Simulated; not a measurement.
A nudged elastic band was laid between two geometries of FH3OSi2 (7 atoms, charge 0, multiplicity 1).

Theory: RKS PBE-D4/6-31G*.

| Item | Value |
| --- | --- |
| movable images | 9 |
| climbing image | yes |
| spring | 5.0 eV/Å² |
| optimiser | quadratic models (default) |
| start path | through a guess of the saddle point |
| force threshold | 0.05 eV/Å |
| iteration limit | 60 |
| end points | relaxed |

Initial state:

```xyz
7
Properties=species:S:1:pos:R:3
O -1.620 1.232 -1.514
Si -0.437 1.183 -0.505
Si 0.304 -0.888 0.357
F 1.553 -0.648 1.378
H 0.286 2.426 -0.029
H 0.743 -1.762 -0.780
H -0.828 -1.543 1.092
```

Final state:

```xyz
7
Properties=species:S:1:pos:R:3
O -0.911 1.368 -0.921
Si 0.400 1.545 0.155
Si 0.419 -0.867 0.452
F 1.583 -1.380 1.487
H -1.214 2.229 -1.275
H 0.638 -1.555 -0.875
H -0.915 -1.340 0.977
```

Problem. What changes between the two ends?

Solution. Bonds broken: Si2–H5. Bonds formed: O1–H5.

Problem. What energy profile does the band end with?

Solution. It converged. The highest image is number 5 of 0 to 10, 217.5 kJ/mol above the first end and 202.4 kJ/mol above the last; the last end lies 15.1 kJ/mol above the first. A vibrational analysis at the climbing image gives one clearly imaginary mode, 1353i cm⁻¹: a first-order saddle point. The orbitals stay closed-shell, which can raise the energy where a bond breaks towards radicals; this wasn't checked here.

```json
{"image": "0", "path coordinate (Å)": "0.00", "energy (kJ/mol)": "0.0", "Si2–H5 (Å)": "1.52", "O1–H5 (Å)": "2.70"}
{"image": "1", "path coordinate (Å)": "0.34", "energy (kJ/mol)": "2.4", "Si2–H5 (Å)": "1.52", "O1–H5 (Å)": "2.68"}
{"image": "2", "path coordinate (Å)": "0.69", "energy (kJ/mol)": "17.3", "Si2–H5 (Å)": "1.52", "O1–H5 (Å)": "2.56"}
{"image": "3", "path coordinate (Å)": "1.03", "energy (kJ/mol)": "67.8", "Si2–H5 (Å)": "1.50", "O1–H5 (Å)": "2.29"}
{"image": "4", "path coordinate (Å)": "1.37", "energy (kJ/mol)": "159.3", "Si2–H5 (Å)": "1.50", "O1–H5 (Å)": "1.92"}
{"image": "5", "path coordinate (Å)": "1.71", "energy (kJ/mol)": "217.5", "Si2–H5 (Å)": "1.55", "O1–H5 (Å)": "1.52"}
{"image": "6", "path coordinate (Å)": "2.06", "energy (kJ/mol)": "129.7", "Si2–H5 (Å)": "1.70", "O1–H5 (Å)": "1.12"}
{"image": "7", "path coordinate (Å)": "2.41", "energy (kJ/mol)": "46.9", "Si2–H5 (Å)": "1.98", "O1–H5 (Å)": "0.99"}
{"image": "8", "path coordinate (Å)": "2.75", "energy (kJ/mol)": "22.3", "Si2–H5 (Å)": "2.19", "O1–H5 (Å)": "0.98"}
{"image": "9", "path coordinate (Å)": "3.10", "energy (kJ/mol)": "16.8", "Si2–H5 (Å)": "2.24", "O1–H5 (Å)": "0.98"}
{"image": "10", "path coordinate (Å)": "3.45", "energy (kJ/mol)": "15.1", "Si2–H5 (Å)": "2.26", "O1–H5 (Å)": "0.98"}
```

Problem. What is the geometry of the highest image?

Solution. 
```xyz
7
Properties=species:S:1:pos:R:3
O -1.305 1.476 -1.270
Si -0.075 1.301 -0.212
Si 0.392 -1.000 0.444
F 1.635 -1.083 1.497
H -0.534 2.681 -0.755
H 0.729 -1.795 -0.789
H -0.842 -1.579 1.084
```

Problem. What are the harmonic wavenumbers there?

Solution. 1353i, 31, 83, 192, 207, 351, 393, 704, 804, 851, 913, 964, 2033, 2136, 2165 cm⁻¹.

The band took 28 iterations and of the order of 4 core-minutes.

The run took 4 min on 1 thread of Intel(R) Xeon(R) 6975P-C (Granite Rapids) (shared host), peak memory 0.16 GiB.
